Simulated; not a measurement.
The numbers below are computed, except where a source is named.
Isoelectronic series with 19 electrons, all held in the configuration [Ar] 4s1, which need not be the ground one along the series. Code: a radial shooting solver on a logarithmic mesh with Libxc functionals. Model: scalar-relativistic Kohn-Sham, LDA (Slater exchange, Perdew-Wang correlation), spin-unpolarised, spherical densities, point nucleus. Total energies (hartree) and orbital eigenvalues (eV):

ion    E (hartree)         4s         3p         3s
K       -600.55869    -2.4278   -18.8389   -35.1818
Co8+   -1366.96396  -113.2635  -242.4548  -280.5545
Br16+  -2464.71854  -341.0324  -668.4891  -732.6582
Tc24+  -3904.01293  -684.0678  -1294.753  -1392.793
Sb32+  -5699.33764  -1145.661  -2124.438  -2269.526
Pr40+   -7869.9457  -1731.067  -3162.492  -3375.501
Ho48+  -10441.0310  -2447.545  -4415.280  -4728.009
Re56+  -13445.6188  -3304.866  -5890.584  -6350.426
Bi64+  -16927.6115  -4316.222  -7597.680  -8274.641
Pa72+  -20946.9317  -5499.777  -9547.467  -10545.20
Es80+  -25588.8417  -6881.444  -11752.60  -13226.81
Bh88+  -30982.5790  -8500.330  -14227.60  -16419.27

Timing: 12 timed runs behind this needed 0.07 to 2.8 s of wall time each (median 0.07 s), on one thread of Arm Neoverse V2. The hosts were shared with other jobs, which can slow a run.
